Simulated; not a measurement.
Trial structure: [VO]+, multiplicity 3.

```xyz
2

V     -0.0038    -0.0030    -1.0011
O      0.0038     0.0030     1.0011
```
Charge +1, spin multiplicity 3.

### Question
Does this structure survive relaxation with PBE0/def2-TZVP, unrestricted, and what comes out?

### Answer
After 7 energy evaluations the energy has fallen by 55.3 kcal/mol and the intended bonds are there. The end point (C∞v): minimum.

Final geometry:
Bond lengths (Å): V1–O2 1.525.

No other multiplicity that converged ends lower. At the end point <S²> = 2.06. Bonds are judged by distance (1.2 times the sum of covalent radii, 1.32 for bridging hydrogen, 1.5 where pieces are held stiffly; atoms across a flat four-ring of two O, N, S or halogen bridges, and doubly bridged s-block atoms, are not joined).
